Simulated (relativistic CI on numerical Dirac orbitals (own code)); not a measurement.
## Electric-dipole lines of Og89+

Computed by Dirac-Coulomb-Breit CI, KLI orbitals optimised for each configuration, a model potential for QED, unscaled Slater integrals (own radial code, finite nucleus).

Configuration list (outside the closed core [Ar]): 3d¹⁰4s, 3d¹⁰4p, 3d¹⁰4d, 3d¹⁰4f, 3d¹⁰5s, 3d¹⁰5p, 3d⁹4s², 3d¹⁰5d, 3d⁸4s4p², 3d⁹4p², 3d¹⁰5f, 3d¹⁰5g, 3d⁹4s4p, 3d⁹4p4d, 3d⁸4s4d², 3d¹⁰6s, 3d⁹4p4f, 3d¹⁰6p, 3d⁸4s4f², 3d¹⁰6d, 3d⁹4d², 3d⁹4s4d, 3d¹⁰6f, 3d⁹4d4f, 3d⁹4s4f, 3d¹⁰7s, 3d⁹4f², 3d⁸4s²4p, 3d¹⁰8s, 3d⁸4s²4d, 3d⁹4s5s, 3d⁸4s²4f, 3d⁹4s5p, 3d⁸4s4p4d, 3d⁹4s5d, 3d⁸4s4p4f. Levels of other configurations are missing.

```
λ vac (nm)                Lower                 Upper   A (s⁻¹)  E lower (Ry)  E upper (Ry)
   0.17072     3d¹⁰4s ²S1/2 [1]  3d⁹4s4f ²P°3/2 [188]  2.95e+15         0.000       533.767
   0.17074    3d¹⁰4p ²P°1/2 [2]   3d⁹4p4f ²P1/2 [210]  3.08e+15        16.195       549.896
   0.17077     3d¹⁰4s ²S1/2 [1]  3d⁹4s4f ²P°1/2 [187]  3.04e+15         0.000       533.629
   0.17092    3d¹⁰4p ²P°1/2 [2]   3d⁹4p4f ²D3/2 [209]  3.09e+15        16.195       549.341
   0.18360    3d¹⁰4p ²P°3/2 [3]   3d⁹4p4f ²S1/2 [347]  2.86e+15       115.478       611.812
   0.18370     3d¹⁰4s ²S1/2 [1]  3d⁹4s4f ²P°1/2 [132]  2.78e+15         0.000       496.072
   0.18374    3d¹⁰4p ²P°3/2 [3]   3d⁹4p4f ²D5/2 [346]  2.86e+15       115.478       611.428
   0.18375    3d¹⁰4p ²P°3/2 [3]   3d⁹4p4f ²P3/2 [345]  2.79e+15       115.478       611.393
   0.18379     3d¹⁰4s ²S1/2 [1]  3d⁹4s4f ²P°3/2 [131]  2.85e+15         0.000       495.829
   0.18388    3d¹⁰4p ²P°1/2 [2]   3d⁹4p4f ²D3/2 [171]  2.89e+15        16.195       511.758
   0.18393    3d¹⁰4p ²P°1/2 [2]   3d⁹4p4f ²P1/2 [170]  2.88e+15        16.195       511.649
   0.39593     3d¹⁰4d ²D3/2 [4]    3d¹⁰5f ²F°5/2 [21]  1.58e+14       138.200       368.358
   0.42107     3d¹⁰4d ²D5/2 [5]    3d¹⁰5f ²F°7/2 [25]  1.73e+14       154.933       371.350
   0.45697    3d¹⁰4f ²F°5/2 [6]     3d¹⁰5g ²G7/2 [26]  2.92e+14       177.579       376.993
   0.46641    3d¹⁰4f ²F°7/2 [7]     3d¹⁰5g ²G9/2 [27]  2.96e+14       183.041       378.418
   0.74038    3d⁹4p² ²D5/2 [16]   3d⁹4p4d ²D°5/2 [71]  7.80e+13       341.485       464.566
   0.74090  3d⁹4s4p ²F°5/2 [13]    3d⁹4s4d ²F7/2 [53]  4.51e+13       324.773       447.767
   0.74297  3d⁹4s4p ²F°5/2 [22]   3d⁹4s4d ²G7/2 [119]  7.57e+13       368.962       491.614
   0.74300    3d⁹4p² ²D5/2 [16]   3d⁹4p4d ²F°7/2 [69]  7.62e+13       341.485       464.131
   0.74369  3d⁹4s4p ²F°7/2 [12]    3d⁹4s4d ²G9/2 [50]  7.66e+13       324.606       447.140
   0.74691    3d¹⁰4p ²P°1/2 [2]      3d¹⁰4d ²D3/2 [4]  5.61e+13        16.195       138.200
   0.78087    3d⁹4s² ²D5/2 [10]   3d⁹4s4p ²D°5/2 [37]  6.65e+13       309.407       426.106
   0.78135  3d⁹4s4p ⁴D°5/2 [11]     3d⁹4p² ⁴D7/2 [39]  3.61e+13       323.422       440.049
   0.78278    3d⁹4s² ²D5/2 [10]   3d⁹4s4p ²P°3/2 [36]  6.81e+13       309.407       425.821
   0.78320    3d⁹4s² ²D3/2 [18]   3d⁹4s4p ²F°5/2 [82]  6.69e+13       353.738       470.090
   0.78378    3d⁹4s² ²D5/2 [10]   3d⁹4s4p ²F°7/2 [35]  6.75e+13       309.407       425.672
   0.78802  3d⁹4s4p ²F°7/2 [12]     3d⁹4p² ²G9/2 [40]  3.03e+13       324.606       440.245
   0.78912     3d¹⁰4s ²S1/2 [1]     3d¹⁰4p ²P°3/2 [3]  4.96e+13         0.000       115.478
    1.5612    3d¹⁰5p ²P°1/2 [9]     3d¹⁰5d ²D3/2 [17]  1.77e+13       291.459       349.829
    1.6526     3d¹⁰5s ²S1/2 [8]    3d¹⁰5p ²P°3/2 [15]  1.48e+13       283.619       338.761
```

Terms are leading LS components. Brackets give the number of a level in order of energy, since labels repeat. The list gives strong lines, with weight on those to low levels, without lines whose two gauges differ by over a factor of 2.5, among the lowest 400 of 4281 levels, so that lines to higher ones, which can be the strongest, are missing. Levels whose partners in the same complex of configurations lie outside the list can be far off, and so can their lines. Rates are taken at the computed energies, electric ones in the length gauge.

At this charge energies of transitions that change n are usually good to better than 1 %, and those within a shell (Δn = 0) to a few per cent.

LS names give the leading component of a level, which can be under half, so a name can repeat, a term be missing and a line seem to break the LS rules.

Timing: the run behind this needed 5.4 s of wall time on one thread (processor not recorded).
